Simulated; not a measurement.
CoCp(1,2-C2B9H11) (C₇H₁₆B₉Co), relaxed as a singlet with RKS r2SCAN-D4/def2-SVP, starting from the GFN2-xTB geometry. Force threshold 0.03 eV/Å.

The restricted singlet is unstable towards broken spin symmetry in Hartree–Fock (as tested in another run); at r2SCAN-D4/def2-SVP this wasn't settled. Another isomer (singlet) lies 0.67 eV lower at PBE0-D4/def2-TZVP; other spin states weren't run for this one.

Start:

```xyz
33

B    -1.2586   -0.7533    0.4367
B    -1.4264   -0.4507   -2.4226
B    -2.2447   -0.0785   -0.8874
B    -1.3155    1.1624   -1.7005
B     0.0820   -1.3164   -2.0267
B     0.1220    0.4242   -2.3743
B     0.1658   -1.5538   -0.2624
B     1.0934   -0.2532   -1.0409
B    -1.4116   -1.6338   -1.0883
C     2.1816   -0.4056    1.9963
C     0.9979   -0.6463    2.7377
C     0.3812    0.6023    2.9829
C     1.1779    1.6076    2.4020
C     2.2855    0.9893    1.7899
C     0.1700    1.1379   -0.8338
C    -1.1295    0.8615   -0.0174
Co    0.5290    0.1532    0.8935
H     2.9343   -1.1364    1.7530
H     0.6953   -1.5914    3.1561
H    -0.4923    0.7640    3.5937
H     1.0105    2.6705    2.4803
H     3.1184    1.4979    1.3321
H     0.6231    2.1230   -0.7327
H    -1.8266   -1.0298    1.4322
H    -2.0158   -0.6346   -3.4231
H    -3.3905    0.0886   -0.6828
H    -1.7354    2.2145   -2.0140
H     0.5572   -2.1116   -2.7516
H    -1.5078    1.6699    0.6067
H     0.6966    0.9576   -3.2511
H     0.6626   -2.5143    0.2035
H     2.2648   -0.1606   -1.1385
H    -1.9944   -2.6541   -1.1486
```

| step | energy (eV) | largest force component (eV/Å) | SCF passes |
| --- | --- | --- | --- |
| 1 | -51216.8361 | 0.708 | 28 |
| 2 | -51217.1580 | 0.611 | 22 |
| 3 | -51217.2227 | 0.199 | 23 |
| 4 | -51217.2265 | 0.076 | 26 |
| 5 | -51217.2271 | 0.072 | 25 |
| 6 | -51217.2275 | 0.014 | 26 |

Force components are those of the run's own axes.

End:

```xyz
33

B    -1.249   -0.759    0.524
B    -1.383   -0.436   -2.349
B    -2.216   -0.072   -0.816
B    -1.273    1.183   -1.628
B     0.122   -1.313   -1.960
B     0.173    0.434   -2.316
B     0.211   -1.554   -0.188
B     1.167   -0.248   -0.993
B    -1.372   -1.629   -1.022
C     2.170   -0.431    1.951
C     0.975   -0.677    2.700
C     0.334    0.580    2.930
C     1.129    1.601    2.326
C     2.262    0.977    1.721
C     0.224    1.172   -0.796
C    -1.127    0.887    0.052
Co    0.537    0.187    0.918
H     2.854   -1.189    1.572
H     0.592   -1.655    2.991
H    -0.626    0.721    3.427
H     0.887    2.664    2.291
H     3.033    1.475    1.132
H     0.661    2.172   -0.732
H    -1.854   -1.053    1.521
H    -1.991   -0.596   -3.372
H    -3.390    0.113   -0.653
H    -1.714    2.241   -1.975
H     0.598   -2.113   -2.721
H    -1.535    1.707    0.647
H     0.718    0.982   -3.233
H     0.710   -2.550    0.272
H     2.360   -0.162   -1.126
H    -1.987   -2.659   -1.098
```

By distances, no bond broke or formed. The bond that changes most is C13–Co17, from 2.19 to 2.08 Å (atoms count from 1).

No frequencies were taken in this run, so the end may be a saddle point.

Hardware: 2 threads of AMD EPYC 7R13 on a shared host and a share (18 GiB) of an NVIDIA H100 80GB HBM3. Wall time 37 s, peak host memory 1 GiB.
